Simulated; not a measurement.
Input:

Input:
```yaml
crystal:
  periodic: [false, false, false]
  atoms:
    - {symbol: C, position_ang: [2.82748433, -0.02553496, 0.51953316]}
    - {symbol: C, position_ang: [1.68602300, 0.58615309, -0.29430073]}
    - {symbol: C, position_ang: [0.30340711, 0.01517412, 0.03501591]}
    - {symbol: C, position_ang: [-0.82427356, 0.62394203, -0.77556287]}
    - {symbol: C, position_ang: [-2.05243051, 0.14696739, -0.50674466]}
    - {symbol: C, position_ang: [-2.42292659, -0.92795738, 0.51450513]}
    - {symbol: H, position_ang: [3.79979994, 0.40695600, 0.25834617]}
    - {symbol: H, position_ang: [2.67158017, 0.12880057, 1.59234877]}
    - {symbol: H, position_ang: [2.88961111, -1.10677759, 0.35788584]}
    - {symbol: H, position_ang: [1.65292829, 1.67029135, -0.14312899]}
    - {symbol: H, position_ang: [1.86758468, 0.44558036, -1.36506368]}
    - {symbol: H, position_ang: [0.13819983, 0.15147974, 1.12372899]}
    - {symbol: H, position_ang: [0.35490301, -1.08387481, -0.10794803]}
    - {symbol: H, position_ang: [-2.92005044, 0.53777946, -1.05178131]}
    - {symbol: H, position_ang: [-2.13808332, -0.64861316, 1.53954771]}
    - {symbol: H, position_ang: [-3.50171068, -1.12882607, 0.52406141]}
    - {symbol: H, position_ang: [-1.91846521, -1.88526150, 0.31732736]}
basis:
  gaussian:
    orbitals: def2-TZVP
hamiltonian:
  xc: b3lyp
  dispersion: d3bj
total_charge: -1
phonons: {temperatures: {t_min: 298.15, t_max: 298.15, t_step: 100}}
```

Q: Which total energy does the run end on?

A: -235.29830 Eh (B3LYP-D3(BJ)/def2-TZVP). The basis has 252 functions.
